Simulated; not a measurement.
Program: an electronic-structure code. Geometries: PBE0-D4/def2-TZVP. ΔE: electronic, gas phase. CCSD(T)/CBS is the MP2 limit (def2-TZVPP, def2-QZVPP) plus CCSD(T) − MP2 in def2-TZVPP, frozen cores. Functionals use def2-TZVPP. def2 core potentials past Kr. For Sn outer-core shells are correlated without core-valence functions, which leaves a few kJ/mol of doubt a bond. One conformer a species, not always the lowest.

`N#[C][SnH]([F])[F]` + `CCCCSC` → `C[S][SnH]([F])[F]` + `CCCCC#N`  (formal exchange of groups at the Sn–C bond)

```csv
level,ΔE (kJ/mol),difference from CCSD(T)/CBS
PBE-D4,-107.8,-10.5
BLYP-D4,-104.3,-7.0
r2SCANh-D4,-109.3,-12.0
BHLYP-D4,-107.5,-10.2
ωB97X-V,-99.2,-1.9
B2PLYP,-101.4,-4.1
PBE-QIDH,-102.4,-5.1
PBE,-109.3,-12.0
PBE0,-109.4,-12.1
CAM-B3LYP,-104.4,-7.1
RPA@PBE/def2-TZVPP,-82.9,14.4
CCSD(T)/def2-TZVPP,-90.6,6.7
HF/def2-QZVPP,-104.6,-7.3
MP2/def2-QZVPP,-96.9,0.4
SCS-MP2/def2-QZVPP,-93.8,3.5
MP2/CBS(def2),-99.9,-2.6
CCSD(T)/CBS,-97.3,0
```

Largest T1 diagnostic among the species: 0.015.

In def2-TZVPP, CCSD(T) changes the Hartree–Fock value by +14.3 kJ/mol (the triples alone add +1.8 kJ/mol) and MP2 changes it by +11.7 kJ/mol. Leaving LDA and LC-ωPBE aside and taking each functional with its dispersion term where it has one, the values, not all of them listed here, spread over 10.5 kJ/mol, from r2SCAN0-D4 to ωB97M-V. LDA lies −4.5 kJ/mol from PBE without D4.

CCSD(T)/CBS has its own doubt, a few kJ/mol and more with outer-core shells, so smaller differences from it don't rank the levels.

Wall times of runs on species here (6 to 18 atoms): BLYP-D4/def2-TZVPP single point (4 runs), 1.9 to 2.7 s each on 2 threads, plus one NVIDIA H100 GPU for 2 of the runs; PBE0-D4/def2-TZVP vibrational analysis (3 runs), 1.8 to 1.9 min each on 2 threads, plus one NVIDIA H100 GPU for 2 of the runs. The processor was AMD EPYC 7R13 (where recorded). Some hosts and some GPUs were shared, so the times are rough. The program was a development build.
